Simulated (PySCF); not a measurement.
## A parent and its derivatives

Computed, not measured: PySCF, TDDFT CAM-B3LYP/def2-SVPD, vertical, gas phase, core orbitals frozen in the response. Geometries: GFN2-xTB; one conformer of each isolated species. Triplets are in the Tamm–Dancoff approximation.

Parent: `CO[SiH2]C(C)=C(F)F`, with lowest singlet excitation energy 6.77 eV, HOMO–LUMO gap 9.65 eV, LUMO energy 0.94 eV, mean static polarisability 78.7 au, lowest triplet energy 4.49 eV. Its spectrum: 6.77 eV (f 0.000); 6.88 eV (f 0.005); 7.29 eV (f 0.323); 7.41 eV (f 0.005); 7.71 eV (f 0.002).

Q: Give the shifts from the parent for: C replaced by Si (`CO[SiH2]C([SiH3])=C(F)F`); CH2 replaced by C=O (`CO[SiH2]C(C=O)=C(F)F`); O replaced by S (`CS[SiH2]C(C)=C(F)F`); terminal C group replaced by H (`CO[SiH2]C=C(F)F`); terminal F group replaced by H (`CO[SiH2]/C(C)=C\F`); terminal C group replaced by H (`CC([SiH2]O)=C(F)F`); CH2 replaced by C=O (`CC([SiH2]OC=O)=C(F)F`); ring closed by a new C-C bond (`FC(F)=C1CCO[SiH2]1`).

A: 

```tsv
change	SMILES	Δ S1 (eV)	Δ gap (eV)	Δ LUMO (eV)	Δ α (au)	Δ T1 (eV)
C replaced by Si	CO[SiH2]C([SiH3])=C(F)F	+0.22	+0.34	-0.13	+14.1	+0.02
CH2 replaced by C=O	CO[SiH2]C(C=O)=C(F)F	-2.71	-1.04	-1.85	+2.9	-0.95
O replaced by S	CS[SiH2]C(C)=C(F)F	-1.14	-0.55	-0.11	+18.0	-0.04
terminal C group replaced by H	CO[SiH2]C=C(F)F	+0.27	+0.57	+0.05	-11.3	+0.08
terminal F group replaced by H	CO[SiH2]/C(C)=C\F	+0.10	+0.02	+0.12	-0.3	-0.27
terminal C group replaced by H	CC([SiH2]O)=C(F)F	-0.07	+0.06	-0.18	-12.4	+0.02
CH2 replaced by C=O	CC([SiH2]OC=O)=C(F)F	-0.97	-0.05	-0.37	+0.3	-0.07
ring closed by a new C-C bond	FC(F)=C1CCO[SiH2]1	+0.01	+0.06	-0.13	-5.0	-0.13
```

S1 falls most with CH2 replaced by C=O (-2.71 eV), and it rises most with terminal C group replaced by H (+0.27 eV). S1 is simply the lowest singlet of each species and needn't be the same kind of state throughout. Over these 8 changes the shifts of S1 and of the HOMO–LUMO gap correlate with r = 0.93.

Cost: 9 timed runs behind this (TDDFT CAM-B3LYP/def2-SVPD; inputs of 13 to 16 atoms) needed 41 s to 2.2 min of wall time each (median 1.7 min), on one thread of Arm Neoverse N1 or Arm Neoverse V2 (where recorded). Some hosts were shared with other jobs.
